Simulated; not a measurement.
Species: Al12P+, charge 1, multiplicity 1, gas phase. Level: PBE-D3(BJ)/def2-SVPD // B3LYP-D3(BJ)/def2-SVP. The geometry has Ih symmetry (within 0.05 Å) and had no frequency check at the DFT level, so a distortion to lower symmetry isn't ruled out. 1 Ha = 27.2114 eV.

```
state (all at the geometry of the parent)  total energy (Ha)
-----------------------------------------  -----------------
parent, N electrons                              -3247.86831
N − 1 electrons                                  -3247.48965
N + 1 electrons                                  -3248.04675
```

Work out the vertical ionisation energy, the vertical electron affinity, and from them the chemical potential μ = −(IE + EA)/2, the hardness η = IE − EA and the electrophilicity μ²/(2η).

IE = E(N − 1) − E(N) = 0.37866 Ha = 10.30 eV. EA = E(N) − E(N + 1) = 0.17844 Ha = 4.86 eV. Both are measured against an electron at rest far away. Fundamental gap IE − EA = 5.44 eV. μ = −(10.30 + 4.86)/2 = -7.58 eV. η = 5.44 eV. μ²/(2η) = 5.28 eV.
